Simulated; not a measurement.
The numbers below are computed, except where a source is named.
Removal energies from neutral radium, [Rn] 7s2, by Delta-SCF beside the eigenvalue of the level emptied. Code: a radial shooting solver on a logarithmic mesh with Libxc functionals. Model: scalar-relativistic Kohn-Sham, PBE, spin-polarised, spherical densities, finite nucleus; Fermi nuclear charge, rms radius of each element as measured or else 0.836 A^(1/3) + 0.57 fm. Open shells are filled with parallel spins first.

removed from,final configuration,Delta-SCF (eV),-eigenvalue (eV)
7s,[Rn] 7s1,5.290,3.280
6p,[Hg] 6p5 7s2,20.626,16.590
6s,[Xe] 4f14 5d10 6s1 6p6 7s2,39.694,34.921
5d,[Xe] 4f14 5d9 6s2 6p6 7s2,76.443,69.224

Time and hardware: 5 timed runs behind this took 0.49 to 8.5 s of wall time each (median 0.51 s), on one thread (processor not recorded).
